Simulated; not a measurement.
# Nudged elastic band run: AlCl₃FH₃HfO

The input (input.yaml):

```yaml
crystal:
  periodic: [false, false, false]
  atoms:
    - { symbol: Hf, position_ang: [0.291869, -0.107838, 0.282896] }
    - { symbol: Cl, position_ang: [0.885379, 1.022848, 2.303162] }
    - { symbol: Cl, position_ang: [1.958844, 0.599603, -1.236545] }
    - { symbol: F, position_ang: [-1.389729, 0.72094, -0.021117] }
    - { symbol: Cl, position_ang: [-0.566604, -2.161299, -1.15756] }
    - { symbol: O, position_ang: [0.683116, -1.914002, 1.350932] }
    - { symbol: Al, position_ang: [0.241903, -3.542288, 0.537999] }
    - { symbol: H, position_ang: [1.536594, -4.284484, 0.051216] }
    - { symbol: H, position_ang: [-0.95467, -4.220284, 1.29687] }
    - { symbol: H, position_ang: [1.041698, -1.870296, 2.230747] }
basis:
  gaussian: { orbitals: def2-SVP }
hamiltonian:
  xc: hf
neb:
  order_check: false
  images: 7
  f_tol: 0.03
  max_iterations: 60
  final_atoms:
    - { symbol: Hf, position_ang: [0.09152079, -0.5096685, -0.83467962] }
    - { symbol: Cl, position_ang: [0.51245867, -1.42777922, 3.2607213] }
    - { symbol: Cl, position_ang: [1.92658138, 0.24199253, -2.16064774] }
    - { symbol: F, position_ang: [-0.09311658, 0.60285447, 0.73681755] }
    - { symbol: Cl, position_ang: [-1.96252105, -0.58103153, -2.04591493] }
    - { symbol: O, position_ang: [0.46788051, -2.17605866, -0.02661567] }
    - { symbol: Al, position_ang: [0.76427909, -3.42382431, 1.14571338] }
    - { symbol: H, position_ang: [2.26343046, -3.78808037, 1.43603187] }
    - { symbol: H, position_ang: [-0.46825975, -4.2932666, 1.58143253] }
    - { symbol: H, position_ang: [0.22614648, -0.4022378, 2.54574133] }
  initial_path:
    images:
      - { positions_ang: [[0.291869, -0.107838, 0.282896], [0.885379, 1.022848, 2.303162], [1.958844, 0.599603, -1.236545], [-1.389729, 0.72094, -0.021117], [-0.566604, -2.161299, -1.15756], [0.683116, -1.914002, 1.350932], [0.241903, -3.542288, 0.537999], [1.536594, -4.284484, 0.051216], [-0.95467, -4.220284, 1.29687], [1.041698, -1.870296, 2.230747]] }
      - { positions_ang: [[0.19706798, -0.08381361, 0.22036654], [0.67877661, 0.75960349, 2.45211841], [2.02950979, 0.47070787, -1.15885676], [-1.32042576, 0.93358264, -0.15706417], [-0.73425034, -2.14754338, -1.05873908], [0.82634027, -1.89712202, 1.18838003], [0.36087411, -3.5423409, 0.59026307], [1.47834455, -4.35703033, -0.0279276], [-0.80094683, -4.16439807, 1.42266428], [1.01310964, -1.72874568, 2.16739528]] }
      - { positions_ang: [[0.10226696, -0.05978923, 0.15783709], [0.47217421, 0.49635899, 2.60107483], [2.10017558, 0.34181273, -1.08116853], [-1.25112253, 1.14622528, -0.29301133], [-0.90189668, -2.13378777, -0.95991817], [0.96956454, -1.88024203, 1.02582806], [0.47984522, -3.5423938, 0.64252713], [1.4200951, -4.42957666, -0.1070712], [-0.64722367, -4.10851214, 1.54845855], [0.98452127, -1.58719537, 2.10404357]] }
      - { positions_ang: [[0.00746594, -0.03576484, 0.09530763], [0.26557182, 0.23311448, 2.75003124], [2.17084137, 0.2129176, -1.00348029], [-1.18181929, 1.35886792, -0.4289585], [-1.06954303, -2.12003215, -0.86109725], [1.11278881, -1.86336205, 0.86327608], [0.59881633, -3.5424467, 0.6947912], [1.36184565, -4.502123, -0.18621479], [-0.4935005, -4.05262621, 1.67425283], [0.95593291, -1.44564505, 2.04069185]] }
      - { positions_ang: [[-0.08733509, -0.01174045, 0.03277817], [0.05896943, -0.03013003, 2.89898766], [2.24150715, 0.08402246, -0.92579206], [-1.11251605, 1.57151056, -0.56490567], [-1.23718937, -2.10627653, -0.76227633], [1.25601307, -1.84648207, 0.70072411], [0.71778744, -3.5424996, 0.74705527], [1.3035962, -4.57466933, -0.26535839], [-0.33977733, -3.99674028, 1.80004711], [0.92734455, -1.30409473, 1.97734014]] }
      - { positions_ang: [[-0.04262112, -0.13622246, -0.18408628], [0.17234174, -0.37954232, 2.98942107], [2.16277571, 0.12351498, -1.23450598], [-0.85766619, 1.32934654, -0.23947486], [-1.41852229, -1.72496528, -1.08318598], [1.05897993, -1.92887621, 0.51888917], [0.72941035, -3.51283078, 0.84671979], [1.54355477, -4.37802209, 0.15998917], [-0.37189794, -4.07087186, 1.74539346], [0.75204503, -1.0786305, 2.11944044]] }
      - { positions_ang: [[0.00209285, -0.26070448, -0.40095073], [0.28571405, -0.72895462, 3.07985448], [2.08404427, 0.1630075, -1.5432199], [-0.60281632, 1.08718251, 0.08595594], [-1.59985521, -1.34365403, -1.40409563], [0.86194679, -2.01127036, 0.33705422], [0.74103326, -3.48316196, 0.94638432], [1.78351333, -4.18137485, 0.58533674], [-0.40401854, -4.14500344, 1.69073982], [0.57674551, -0.85316626, 2.26154074]] }
      - { positions_ang: [[0.04680682, -0.38518649, -0.61781517], [0.39908636, -1.07836692, 3.17028789], [2.00531282, 0.20250001, -1.85193382], [-0.34796645, 0.84501849, 0.41138675], [-1.78118813, -0.96234278, -1.72500528], [0.66491365, -2.09366451, 0.15521928], [0.75265618, -3.45349313, 1.04604885], [2.0234719, -3.98472761, 1.0106843], [-0.43613914, -4.21913502, 1.63608617], [0.401446, -0.62770203, 2.40364103]] }
      - { positions_ang: [[0.09152079, -0.5096685, -0.83467962], [0.51245867, -1.42777922, 3.2607213], [1.92658138, 0.24199253, -2.16064774], [-0.09311658, 0.60285447, 0.73681755], [-1.96252105, -0.58103153, -2.04591493], [0.46788051, -2.17605866, -0.02661567], [0.76427909, -3.42382431, 1.14571338], [2.26343046, -3.78808037, 1.43603187], [-0.46825975, -4.2932666, 1.58143253], [0.22614648, -0.4022378, 2.54574133]] }
```

Command:

```bash
$ dft run input.yaml --threads 4 --pin off --max-ram 5120MiB --backend cpu --events-out ev --progress --plain --runs-dir out
```

Output, in part (warnings, iteration lines, the closing report on the highest movable image, with atoms numbered from 0):

```
NEB end point (image 0): max|allowed force component| = 2.680e-2 eV/Å (the criterion of neb.relax_end_points is 1.000e-2)
NEB end point (image 8): max|allowed force component| = 1.385e-2 eV/Å (the criterion of neb.relax_end_points is 1.000e-2)
NEB iter   1: max|band force component| = 4.412e1 eV/Å  barrier→ = 14.3019 eV  barrier← = 13.0875 eV  Δτ_max = 0.2000 Å  (355 SCF iters)
NEB iter   2: max|band force component| = 8.563e0 eV/Å  barrier→ = 3.3943 eV  barrier← = 2.1799 eV  Δτ_max = 0.2000 Å  (280 SCF iters)
NEB iter   3: max|band force component| = 1.682e1 eV/Å  barrier→ = 2.1998 eV  barrier← = 0.9855 eV  Δτ_max = 0.1009 Å  (281 SCF iters)
NEB iter   4: max|band force component| = 1.649e0 eV/Å  barrier→ = 2.0015 eV  barrier← = 0.7872 eV  Δτ_max = 0.2000 Å  (262 SCF iters)
NEB iter   5: max|band force component| = 1.516e0 eV/Å  barrier→ = 1.8649 eV  barrier← = 0.6505 eV  Δτ_max = 0.1985 Å  (264 SCF iters)
NEB iter   6: max|band force component| = 1.311e0 eV/Å  barrier→ = 1.9675 eV  barrier← = 0.7532 eV  Δτ_max = 0.2000 Å  (261 SCF iters)
NEB iter   7: max|band force component| = 9.974e-1 eV/Å  barrier→ = 2.3963 eV  barrier← = 1.1819 eV  Δτ_max = 0.2000 Å  (267 SCF iters)
NEB iter   8: max|band force component| = 3.242e0 eV/Å  barrier→ = 2.4593 eV  barrier← = 1.2449 eV  Δτ_max = 0.1021 Å  (278 SCF iters)
NEB iter   9: max|band force component| = 1.655e0 eV/Å  barrier→ = 2.2844 eV  barrier← = 1.0700 eV  Δτ_max = 0.1017 Å  (269 SCF iters)
NEB iter  10: max|band force component| = 1.767e0 eV/Å  barrier→ = 2.1133 eV  barrier← = 0.8989 eV  Δτ_max = 0.0507 Å  (266 SCF iters)
NEB iter  11: max|band force component| = 1.012e0 eV/Å  barrier→ = 1.9592 eV  barrier← = 0.7448 eV  Δτ_max = 0.1033 Å  (274 SCF iters)
NEB iter  12: max|band force component| = 5.365e-1 eV/Å  barrier→ = 1.8127 eV  barrier← = 0.5984 eV  Δτ_max = 0.2000 Å  (269 SCF iters)
NEB iter  13: max|band force component| = 9.428e-1 eV/Å  barrier→ = 1.7591 eV  barrier← = 0.5447 eV  CI = image 3  Δτ_max = 0.2000 Å  (268 SCF iters)
NEB iter  14: max|band force component| = 1.199e0 eV/Å  barrier→ = 1.8730 eV  barrier← = 0.6587 eV  CI = image 3  Δτ_max = 0.1005 Å  (269 SCF iters)
NEB iter  15: max|band force component| = 8.561e-1 eV/Å  barrier→ = 1.9147 eV  barrier← = 0.7004 eV  CI = image 3  Δτ_max = 0.1982 Å  (273 SCF iters)
NEB iter  16: max|band force component| = 6.864e-1 eV/Å  barrier→ = 1.9587 eV  barrier← = 0.7443 eV  CI = image 3  Δτ_max = 0.2000 Å  (265 SCF iters)
NEB iter  17: max|band force component| = 8.060e-1 eV/Å  barrier→ = 2.0083 eV  barrier← = 0.7939 eV  CI = image 3  Δτ_max = 0.1011 Å  (273 SCF iters)
NEB iter  18: max|band force component| = 5.040e-1 eV/Å  barrier→ = 2.0018 eV  barrier← = 0.7874 eV  CI = image 3  Δτ_max = 0.1987 Å  (269 SCF iters)
NEB iter  19: max|band force component| = 3.228e-1 eV/Å  barrier→ = 1.9823 eV  barrier← = 0.7679 eV  CI = image 3  Δτ_max = 0.1027 Å  (270 SCF iters)
NEB iter  20: max|band force component| = 2.003e-1 eV/Å  barrier→ = 1.9716 eV  barrier← = 0.7573 eV  CI = image 3  Δτ_max = 0.1991 Å  (273 SCF iters)
NEB iter  21: max|band force component| = 4.217e-1 eV/Å  barrier→ = 1.9626 eV  barrier← = 0.7482 eV  CI = image 3  Δτ_max = 0.0984 Å  (269 SCF iters)
NEB iter  22: max|band force component| = 1.375e-1 eV/Å  barrier→ = 1.9580 eV  barrier← = 0.7436 eV  CI = image 3  Δτ_max = 0.2000 Å  (273 SCF iters)
NEB iter  23: max|band force component| = 3.477e-1 eV/Å  barrier→ = 1.9558 eV  barrier← = 0.7414 eV  CI = image 3  Δτ_max = 0.1007 Å  (275 SCF iters)
NEB iter  24: max|band force component| = 2.261e-1 eV/Å  barrier→ = 1.9546 eV  barrier← = 0.7402 eV  CI = image 3  Δτ_max = 0.1006 Å  (272 SCF iters)
NEB iter  25: max|band force component| = 1.053e0 eV/Å  barrier→ = 1.9541 eV  barrier← = 0.7397 eV  CI = image 3  Δτ_max = 0.0508 Å  (271 SCF iters)
NEB iter  26: max|band force component| = 2.861e-1 eV/Å  barrier→ = 1.9538 eV  barrier← = 0.7394 eV  CI = image 3  Δτ_max = 0.0432 Å  (274 SCF iters)
NEB iter  27: max|band force component| = 1.136e-1 eV/Å  barrier→ = 1.9536 eV  barrier← = 0.7393 eV  CI = image 3  Δτ_max = 0.1021 Å  (266 SCF iters)
NEB iter  28: max|band force component| = 9.319e-1 eV/Å  barrier→ = 1.9535 eV  barrier← = 0.7391 eV  CI = image 3  Δτ_max = 0.0502 Å  (265 SCF iters)
NEB iter  29: max|band force component| = 1.882e-1 eV/Å  barrier→ = 1.9533 eV  barrier← = 0.7389 eV  CI = image 3  Δτ_max = 0.0851 Å  (261 SCF iters)
NEB iter  30: max|band force component| = 1.493e-1 eV/Å  barrier→ = 1.9530 eV  barrier← = 0.7386 eV  CI = image 3  Δτ_max = 0.1017 Å  (266 SCF iters)
NEB iter  31: max|band force component| = 8.676e-1 eV/Å  barrier→ = 1.9526 eV  barrier← = 0.7383 eV  CI = image 3  Δτ_max = 0.0507 Å  (273 SCF iters)
NEB iter  32: max|band force component| = 2.862e-1 eV/Å  barrier→ = 1.9521 eV  barrier← = 0.7377 eV  CI = image 3  Δτ_max = 0.1005 Å  (265 SCF iters)
NEB iter  33: max|band force component| = 1.642e-1 eV/Å  barrier→ = 1.9516 eV  barrier← = 0.7372 eV  CI = image 3  Δτ_max = 0.0557 Å  (273 SCF iters)
NEB iter  34: max|band force component| = 6.173e-2 eV/Å  barrier→ = 1.9510 eV  barrier← = 0.7366 eV  CI = image 3  Δτ_max = 0.0386 Å  (275 SCF iters)
NEB iter  35: max|band force component| = 2.279e-1 eV/Å  barrier→ = 1.9504 eV  barrier← = 0.7361 eV  CI = image 3  Δτ_max = 0.0194 Å  (282 SCF iters)
NEB iter  36: max|band force component| = 1.564e-1 eV/Å  barrier→ = 1.9500 eV  barrier← = 0.7357 eV  CI = image 3  Δτ_max = 0.0193 Å  (267 SCF iters)
NEB iter  37: max|band force component| = 1.541e-1 eV/Å  barrier→ = 1.9496 eV  barrier← = 0.7352 eV  CI = image 3  Δτ_max = 0.0097 Å  (267 SCF iters)
NEB iter  38: max|band force component| = 2.786e-2 eV/Å  barrier→ = 1.9494 eV  barrier← = 0.7350 eV  CI = image 3  Δτ_max = 0.0000 Å  (606 SCF iters)
Total energy: -50168.56222582 eV, -1843.6606563261 hartree
Atom 0 at     0.121595    -0.328127    -0.105847 Å, force     0.002250    -0.005230     0.008934 eV/Å
Atom 1 at     1.084162     0.276625     2.451542 Å, force    -0.002501    -0.010580    -0.007482 eV/Å
Atom 2 at     1.925455     0.712780    -1.247282 Å, force    -0.000989     0.001079    -0.001852 eV/Å
Atom 3 at    -1.347766     0.817199     0.295076 Å, force    -0.001431    -0.000586     0.002016 eV/Å
Atom 4 at    -0.897855    -1.735432    -1.756680 Å, force    -0.003007    -0.006885    -0.002685 eV/Å
Atom 5 at     0.552374    -1.943891     1.043565 Å, force     0.001133     0.000478     0.000120 eV/Å
Atom 6 at     0.464682    -3.684695     0.970314 Å, force    -0.002761    -0.005263    -0.010707 eV/Å
Atom 7 at     1.443741    -4.406746    -0.014115 Å, force     0.002815    -0.001313     0.003977 eV/Å
Atom 8 at    -0.529860    -4.373175     1.966049 Å, force    -0.007556     0.000897    -0.007575 eV/Å
Atom 9 at     0.911872    -1.091637     2.035978 Å, force     0.012047     0.027403     0.015254 eV/Å
Dipole moment:     0.167168    -0.628040     0.392770 e Å
```

The run converged. A vibrational analysis at the climbing image gives one clearly imaginary mode, 1107i cm⁻¹, and a faint second one (40i cm⁻¹) that may be numerical noise or a soft torsion: probably a first-order saddle point. The orbitals stay closed-shell, which can raise the energy where a bond breaks towards radicals; this wasn't checked here.

Final band (atoms are numbered from 1 in the order of the input):

```tsv
image	path coordinate (Å)	energy (kcal/mol)	Hf1–Cl2 (Å)	Cl5–Al7 (Å)	O6–H10 (Å)
0	0.00	0.0	2.39	2.33	0.95
1	0.67	6.4	2.42	2.64	0.95
2	1.34	19.3	2.52	3.31	0.97
3	2.01	45.0	2.80	3.62	1.36
4	3.31	34.6	3.26	4.25	2.57
5	4.61	31.8	3.57	4.79	3.57
6	5.90	30.2	3.93	5.07	3.63
7	7.20	28.5	4.10	5.15	3.28
8	8.50	28.0	4.22	5.07	3.13
```

The run took 6.5 min on 4 threads of Intel(R) Xeon(R) 6975P-C (Granite Rapids) (shared host), peak memory 0.5 GiB.
